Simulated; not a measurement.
Values are calculated unless marked as measured or tabulated.
No3+, 99 electrons, occupied as [Rn] 5f12.5 6d0.5 (fractional occupations, a model configuration). Code: a radial shooting solver on a logarithmic mesh with Libxc functionals. Model: scalar-relativistic Kohn-Sham, exchange-only LDA, spin-polarised, spherical densities, point nucleus; open shells are filled with parallel spins first (spin-orbit coupling, left out, can overturn this in heavy ions).

Unscreened Slater integrals over Kohn-Sham orbitals (eV). They are taken over the spin-up orbitals. Empty in this configuration: 7s.

integral     value
F0(6d,6d)   10.939
F2(6d,6d)   5.8623
F4(6d,6d)   3.9115
F0(6d,5f)   13.578
F2(6d,5f)   4.1258
F4(6d,5f)   2.1057
G1(6d,5f)   1.9996
G3(6d,5f)   1.5678
G5(6d,5f)   1.1998
F0(6d,6p)   12.731
F2(6d,6p)   6.0464
G1(6d,6p)   6.5903
G3(6d,6p)   4.1305
F0(6d,6s)   13.330
G2(6d,6s)   2.9882
F0(6d,7s)   9.4836
G2(6d,7s)   3.7030
F0(5f,5f)   24.885
F2(5f,5f)   12.363
F4(5f,5f)   8.0916
F6(5f,5f)   5.9506
F0(5f,6p)   18.825
F2(5f,6p)   7.9964
G2(5f,6p)   4.8557
G4(5f,6p)   3.6362
F0(5f,6s)   22.148
G3(5f,6s)   6.6259
F0(5f,7s)   10.904
G3(5f,7s)  0.64369
F0(6p,6p)   16.373
F2(6p,6p)   8.9585
F0(6p,6s)   18.042
G1(6p,6s)   10.860
F0(6p,7s)   10.394
G1(6p,7s)   1.2927
F0(6s,6s)   20.646
F0(6s,7s)   10.713
G0(6s,7s)  0.49544
F0(7s,7s)   8.6678

Derived for the open shells (J is the average intra-shell exchange parameter used in DFT+U). 5f: F4/F2 = 0.654, F6/F2 = 0.481, J = (286 F2 + 195 F4 + 250 F6)/6435 = 1.026 eV. 6d: Racah B = F2/49 - 5 F4/441 = 0.07529 eV, C = 35 F4/441 = 0.3104 eV, C/B = 4.12, F4/F2 = 0.667, J = (F2 + F4)/14 = 0.6981 eV.

Cost: the run behind this took 0.38 s of wall time on one thread (processor not recorded).
